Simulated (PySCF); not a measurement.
Unknown compound

An unknown has the formula C5H13NOSi2. Its calculated NMR data are:

¹H NMR (600 MHz, computed): δ 5.36 (m, 1H), 5.13 (m, 1H), 4.95 (m, 1H), 4.50 (m, 1H), 1.86 (m, 1H), 1.80 (m, 1H), 1.74 (m, 1H), 1.73 (m, 1H), 1.65 (m, 1H), 1.36 (m, 1H), 1.29 (m, 1H), -0.38 (br s, 2H).

¹³C{¹H} NMR (computed): δ 78.8 (CH), 39.3 (CH2), 37.3 (CH2), 30.7 (CH), 26.9 (CH2).

Theory: coordinates at the GFN2-xTB level, shielding tensors at PBE0/pcSseg-1 (GIAO), in PySCF (non-relativistic, gas phase, single conformer, fast rotation and ring inversion assumed for equivalent nuclei).

Referencing at the same level of theory: TMS for ¹H (31.72 ppm), ¹³C (186.93 ppm).

**Question.** Which candidate is it?
A. CC(=O)[C@@H]1C[C@@H]1N([SiH3])[SiH3]
B. C[SiH2]NC(=O)[C@@H]1CC[SiH2]1
C. N[SiH2][Si@@H]1O[C@@H]2CC[C@H]1C2
D. C=C[Si@H](NC)C(=C)O[SiH3]

**Answer.** C. 

1. Rings plus π bonds: 2 (2 rings in the answer).
2. 5 carbon signals for 5 carbons: no two carbons are equivalent.
3. Carbon types of the structure: 2 × CH, 3 × CH2, leaving 5 H on heteroatoms.
4. δC 78.8: sp3 CH bonded to O; deshielded by the electronegative neighbour.
5. δC 39.3, 37.3, 26.9: sp3 CH2 in a ring; saturated and bonded to C and H only.
6. δH 5.13, 4.95: hydrogen on a silicon bonded to N, Si.
7. δH 4.50: hydrogen on an sp3 CH bonded to O; its carbon carries O, which withdraws density.
8. δH -0.38: hydrogen on a nitrogen bonded to Si; exchangeable; this is the value without hydrogen bonding to other molecules.

The others: C=C[Si@H](NC)C(=C)O[SiH3] would give 8 signals for carbon-bound and other non-exchanging H, not 11; CC(=O)[C@@H]1C[C@@H]1N([SiH3])[SiH3] would give 6 signals for carbon-bound and other non-exchanging H, not 11; C[SiH2]NC(=O)[C@@H]1CC[SiH2]1 would give 10 signals for carbon-bound and other non-exchanging H, not 11.

The OH or NH signal is concentration- and solvent-dependent in practice; the value given is the gas-phase one. Shifts are as computed. Against solution values, carbons near 30 ppm lie about +3 ppm off and those near 130 ppm about +5 ppm. Of 1211 compounds with measured shifts, 218 miss one by over three times the rms of a fit or turn the order of signals round; such compounds aren't used in these exercises. Multiplicities follow the n + 1 count of equivalent neighbours, as no J values were calculated; m marks all less simple cases, F and P coupling included.

Time and hardware: 4 timed runs behind this (PBE0/pcSseg-1 NMR shielding; inputs of 22 atoms) needed 56 s to 2.5 min of wall time each, on one thread of various Arm Neoverse and Intel Xeon processors. The hosts were shared with other jobs, which can slow a run.
